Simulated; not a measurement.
Reactions of CH6ClFOSSi2 (`CO[SiH](F)S[SiH2]Cl`).

Program: an electronic-structure code. Geometries: PBE0-D4/def2-TZVP. ΔE: electronic, gas phase. CCSD(T)/CBS adds triple-zeta CCSD(T) − MP2 to the extrapolated MP2 energy (def2 sets, frozen cores). This one scheme is used for every species, atoms too. DFT in def2-TZVPP. B3LYP here is the variant with VWN-RPA as its local correlation; programs differ in this. No spin–orbit coupling; open shells (•) take unrestricted orbitals. Spin–orbit coupling would lower the free atoms: a little for C, Cl, F, O, S, Si. Bonds to Se are less sure, by a few kJ/mol each and by 10 to 20 or more in all where they break to atoms, as the def2 sets lack core-valence functions. Scalar relativity is left out up to krypton. One conformer a species, not always the lowest.

| reaction | B2PLYP (kJ/mol) | B3LYP-D4 (kJ/mol) | PBE0-D4 (kJ/mol) |
| --- | --- | --- | --- |
| `CO[SiH](F)S[SiH2]Cl` + `O[SiH](O)F` → `O[SiH](F)O[SiH2]Cl` + `CO[SiH](F)S` | -56 | -54 | -41 |
| `CO[SiH](F)S[SiH2]Cl` + H₂ → `F[SiH2]S[SiH2]Cl` + CH₃OH | 94 | 99 | 90 |
| `CO[SiH](F)S[SiH2]Cl` + H₂O → `O[SiH](F)S[SiH2]Cl` + CH₃OH | -1 | 1 | 0 |
| `CO[SiH](F)S[SiH2]Cl` → `F[SiH2]S[SiH2]Cl` + `C=O` | 210 | 216 | 228 |
| `CO[SiH](F)S[SiH2]Cl` → C• + Cl• + F• + 6 H• + O• + S• + 2 Si• | 4668 | 4711 | 4716 |
| `CO[SiH](F)S[SiH2]Cl` + `N=C=O` → `CO[SiH](F)N=C=O` + `S[SiH2]Cl` | -47 | -40 | -32 |
| `CO[SiH](F)S[SiH2]Cl` + `B[Se][SiH2]F` → `B[Se][SiH2]Cl` + `CO[SiH](F)S[SiH2]F` | 0 | -1 | -2 |
| `CO[SiH](F)S[SiH2]Cl` + `O[SiH2]S[SiH2]F` → `CO[SiH](F)S[SiH2]F` + `O[SiH2]S[SiH2]Cl` | 0 | -2 | -2 |
| `CO[SiH](F)S[SiH2]Cl` + `C[SiH2]F` → `C[SiH](F)[SiH2]Cl` + `CO[SiH](F)S` | 79 | 77 | 73 |
| `CO[SiH](F)S[SiH2]Cl` → `[CH2]` (triplet) + `O[SiH](F)S[SiH2]Cl` | 373 | 378 | 378 |

(1) Give the CCSD(T)/CBS values in the same order. (An estimate is asked.)

Largest T1 diagnostic: 0.018, for `N=C=O`.

Answers

(1) Computed: -51, 98, 4, 223, 4759, -39, -1, -1, 81, 379 kJ/mol.

Wall times of runs on species here (2 to 13 atoms): PBE0-D4/def2-TZVPP single point (21 runs), 0.05 to 27 s each on 2 to 4 threads, plus one NVIDIA H100 GPU for 4 of the runs; PBE0-D4/def2-TZVP vibrational analysis (14 runs), 0.15 s to 2.4 min each on 2 to 4 threads, plus one NVIDIA H100 GPU for one of the runs. They ran on various AMD EPYC, Arm Neoverse and Intel Xeon processors (where recorded). Some hosts and some GPUs were shared, and the program was a development build.
